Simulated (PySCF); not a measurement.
OSc, charge +1, triplet, at a GFN2-xTB geometry of the parent state (such geometries of metal compounds can be far from the true shape) (a state made from the parent by changing its charge; the spin is typed, not shown lowest); BLYP/cc-pVDZ (PySCF).

The PySCF input:
```python
from pyscf import gto, scf, dft

mol = gto.Mole()
mol.atom = '''
    Sc   -0.000000   -0.000000   -0.482432
    O     0.000000    0.000000    1.266384
'''
mol.basis = 'cc-pvdz'
mol.charge = 1
mol.spin = 2
mol.verbose = 4
mol.build()

mf = dft.UKS(mol)
mf.xc = 'blyp'
mf.kernel()
mf.analyze()
```

What the program printed (banner, timings and long lists left out):

```
PySCF version 2.14.0

[INPUT] verbose = 4
[INPUT] num. atoms = 2
[INPUT] num. electrons = 28
[INPUT] charge = 1
[INPUT] spin (= nelec alpha-beta = 2S) = 2
[INPUT] symmetry False subgroup None
[INPUT] Mole.unit = angstrom
[INPUT] Symbol           X                Y                Z      unit          X                Y                Z       unit  Magmom
[...]
nuclear repulsion = 50.8354060316008
number of shells = 12
number of NR pGTOs = 148
number of NR cGTOs = 57
basis = cc-pvdz
ecp = {}

******** <class 'pyscf.dft.uks.UKS'> ********
method = UKS
initial guess = minao
damping factor = 0
level_shift factor = 0
DIIS = <class 'pyscf.scf.diis.CDIIS'>
diis_start_cycle = 1
diis_space = 8
diis_damp = 0
SCF conv_tol = 1e-09
SCF conv_tol_grad = None
SCF max_cycles = 50
direct_scf = True
direct_scf_tol = 1e-13
number electrons alpha = 15  beta = 13
XC library pyscf.dft.libxc version 7.1.2
    S. Lehtola, C. Steigemann, M. J. T. Oliveira, and M. A. L. Marques,  SoftwareX 7, 1–5 (2018)
XC functionals = blyp
    A. D. Becke,  Phys. Rev. A 38, 3098 (1988)
    C. Lee, W. Yang, and R. G. Parr,  Phys. Rev. B 37, 785 (1988)
    B. Miehlich, A. Savin, H. Stoll, and H. Preuss,  Chem. Phys. Lett. 157, 200 (1989)
radial grids:
    Treutler-Ahlrichs [JCP 102, 346 (1995); DOI:10.1063/1.469408] (M4) radial grids

becke partition: Becke, JCP 88, 2547 (1988); DOI:10.1063/1.454033
pruning grids: <function nwchem_prune>
grids dens level: 3
symmetrized grids: False
atomic radii adjust function: <function treutler_atomic_radii_adjust>
small_rho_cutoff = 0
Set gradient conv threshold to 3.16228e-05
tot grids = 34728
init E= -835.702912748606

cycle= 1 E= -835.132368650198  delta_E= 0.571  |g|= 1.04  |ddm|= 12.7

cycle= 2 E= -834.181052935329  delta_E= 0.951  |g|= 1.71  |ddm|= 15.1

cycle= 3 E= -835.547137872222  delta_E= -1.37  |g|= 0.295  |ddm|= 14.4

cycle= 4 E= -835.585349723356  delta_E= -0.0382  |g|= 0.222  |ddm|= 4.42

cycle= 5 E= -835.603705761261  delta_E= -0.0184  |g|= 0.124  |ddm|=    2

cycle= 6 E= -835.612523952615  delta_E= -0.00882  |g|= 0.0509  |ddm|= 0.793

cycle= 7 E= -835.614170044247  delta_E= -0.00165  |g|= 0.017  |ddm|= 0.25

cycle= 8 E= -835.61440930485  delta_E= -0.000239  |g|= 0.00657  |ddm|= 0.0867

cycle= 9 E= -835.614501374238  delta_E= -9.21e-05  |g|= 0.00313  |ddm|= 0.0552

cycle= 10 E= -835.614578374395  delta_E= -7.7e-05  |g|= 0.00345  |ddm|= 0.0799

cycle= 11 E= -835.61460485711  delta_E= -2.65e-05  |g|= 0.00153  |ddm|= 0.0442

cycle= 12 E= -835.614609556942  delta_E= -4.7e-06  |g|= 0.000268  |ddm|= 0.0211

cycle= 13 E= -835.614609886387  delta_E= -3.29e-07  |g|= 4.36e-05  |ddm|= 0.00699

cycle= 14 E= -835.614609893077  delta_E= -6.69e-09  |g|= 3.7e-05  |ddm|= 0.000486

cycle= 15 E= -835.614609900057  delta_E= -6.98e-09  |g|= 1.56e-05  |ddm|= 0.000519

cycle= 16 E= -835.614609905131  delta_E= -5.07e-09  |g|= 1.62e-05  |ddm|= 0.000353

cycle= 17 E= -835.614609908502  delta_E= -3.37e-09  |g|= 1.59e-05  |ddm|= 0.000232

cycle= 18 E= -835.614609915116  delta_E= -6.61e-09  |g|= 1.55e-05  |ddm|= 0.000461

cycle= 19 E= -835.61460993084  delta_E= -1.57e-08  |g|= 1.55e-05  |ddm|= 0.00109

cycle= 20 E= -835.614609962428  delta_E= -3.16e-08  |g|= 1.55e-05  |ddm|= 0.00219

cycle= 21 E= -835.614609233292  delta_E= 7.29e-07  |g|= 0.00129  |ddm|= 0.129

cycle= 22 E= -835.614610582951  delta_E= -1.35e-06  |g|= 0.00057  |ddm|= 0.0439

cycle= 23 E= -835.614610348723  delta_E= 2.34e-07  |g|= 5.87e-05  |ddm|= 0.0566

cycle= 24 E= -835.614610278694  delta_E= 7e-08  |g|= 1.99e-05  |ddm|= 0.00558

cycle= 25 E= -835.614610411084  delta_E= -1.32e-07  |g|= 7.59e-05  |ddm|= 0.0106

cycle= 26 E= -835.614610227396  delta_E= 1.84e-07  |g|= 5.36e-05  |ddm|= 0.0142

cycle= 27 E= -835.614610085305  delta_E= 1.42e-07  |g|= 4.55e-05  |ddm|= 0.0104

cycle= 28 E= -835.614609942781  delta_E= 1.43e-07  |g|= 6.18e-05  |ddm|= 0.00987

cycle= 29 E= -835.614610014046  delta_E= -7.13e-08  |g|= 8.95e-05  |ddm|= 0.00533

[...]

cycle= 41 E= -835.614611322692  delta_E= -7.54e-09  |g|= 0.000262  |ddm|= 0.0125

cycle= 42 E= -835.614611401312  delta_E= -7.86e-08  |g|= 6.36e-05  |ddm|= 0.00155

cycle= 43 E= -835.614611430682  delta_E= -2.94e-08  |g|= 2.96e-05  |ddm|= 0.0139

cycle= 44 E= -835.614611435828  delta_E= -5.15e-09  |g|= 2.19e-05  |ddm|= 0.00558

cycle= 45 E= -835.614611437601  delta_E= -1.77e-09  |g|= 6.96e-06  |ddm|= 0.00375

cycle= 46 E= -835.6146114377  delta_E= -9.86e-11  |g|= 5.4e-06  |ddm|= 0.00146

Extra cycle  E= -835.614611437367  delta_E= 3.32e-10  |g|= 2.38e-05  |ddm|= 0.000152
converged SCF energy = -835.614611437367  <S^2> = 2.0020067  2S+1 = 3.0013375
**** SCF Summaries ****
Total Energy =                        -835.614611437367444
Nuclear Repulsion Energy =              50.835406031600819
One-electron Energy =                -1239.563513821875404
Two-electron Energy =                  353.113496352907191
Two-electron Coulomb Energy =          400.568433675156257
DFT Exchange-Correlation Energy =      -47.454937322249094
**** MO energy ****
                             alpha | beta                alpha | beta
[...]
To work with the spin densities directly, `use mulliken_meta_spin()` only printing them here.

 ** Mulliken spin pop alpha/beta on meta-lowdin orthogonal AOs **
 ** Mulliken Spin Density (per AO)  **
spin_pop of  0 Sc 1s        0.00000
spin_pop of  0 Sc 2s        0.00000
spin_pop of  0 Sc 3s       -0.00001
spin_pop of  0 Sc 4s        0.23920
spin_pop of  0 Sc 5s        0.00699
spin_pop of  0 Sc 6s        0.00021
spin_pop of  0 Sc 2px      -0.00000
spin_pop of  0 Sc 2py      -0.00000
spin_pop of  0 Sc 2pz      -0.00000
spin_pop of  0 Sc 3px       0.00003
spin_pop of  0 Sc 3py       0.00019
spin_pop of  0 Sc 3pz       0.00011
spin_pop of  0 Sc 4px      -0.00122
spin_pop of  0 Sc 4py       0.00290
spin_pop of  0 Sc 4pz       0.00141
spin_pop of  0 Sc 5px       0.00001
spin_pop of  0 Sc 5py       0.00001
spin_pop of  0 Sc 5pz      -0.00006
spin_pop of  0 Sc 6px      -0.00001
spin_pop of  0 Sc 6py       0.00002
spin_pop of  0 Sc 6pz      -0.00003
spin_pop of  0 Sc 3dxy      0.09384
spin_pop of  0 Sc 3dyz      0.08321
spin_pop of  0 Sc 3dz^2     0.06270
spin_pop of  0 Sc 3dxz     -0.01262
spin_pop of  0 Sc 3dx2-y2    0.57512
spin_pop of  0 Sc 4dxy      0.00000
spin_pop of  0 Sc 4dyz      0.00001
spin_pop of  0 Sc 4dz^2     0.00011
spin_pop of  0 Sc 4dxz     -0.00005
spin_pop of  0 Sc 4dx2-y2    0.00000
spin_pop of  0 Sc 5dxy      0.00002
spin_pop of  0 Sc 5dyz      0.00000
spin_pop of  0 Sc 5dz^2    -0.00031
spin_pop of  0 Sc 5dxz     -0.00001
spin_pop of  0 Sc 5dx2-y2    0.00011
spin_pop of  0 Sc 4f-3     -0.00001
spin_pop of  0 Sc 4f-2      0.00000
spin_pop of  0 Sc 4f-1      0.00024
spin_pop of  0 Sc 4f+0      0.00005
spin_pop of  0 Sc 4f+1     -0.00005
spin_pop of  0 Sc 4f+2      0.00003
spin_pop of  0 Sc 4f+3     -0.00000
spin_pop of  1 O 1s       -0.00000
spin_pop of  1 O 2s        0.00617
spin_pop of  1 O 3s       -0.00011
spin_pop of  1 O 2px       0.05021
spin_pop of  1 O 2py       0.87604
spin_pop of  1 O 2pz       0.01390
spin_pop of  1 O 3px       0.00008
spin_pop of  1 O 3py       0.00046
spin_pop of  1 O 3pz       0.00043
spin_pop of  1 O 3dxy      0.00002
spin_pop of  1 O 3dyz      0.00054
spin_pop of  1 O 3dz^2    -0.00003
spin_pop of  1 O 3dxz      0.00002
spin_pop of  1 O 3dx2-y2    0.00013
 ** Mulliken Spin Density (per atom)  **
spin density of  0 Sc =      1.05214
spin density of  1 O =      0.94786
 ** Mulliken pop alpha/beta on meta-lowdin orthogonal AOs **
 ** Mulliken pop       alpha | beta **
In total            15.00000 | 13.00000
 ** Mulliken atomic charges   ( Nelec_alpha | Nelec_beta ) **
charge of  0Sc =      1.15592  (    10.44811      9.39597 )
charge of  1O =     -0.15592  (     4.55189      3.60403 )

WARN: System has nonzero charge 1; the dipole moment is origin-dependent.
Location of origin: [0. 0. 0.]

Dipole moment(X, Y, Z, Debye): -0.00000, -0.00000, -4.92902
```
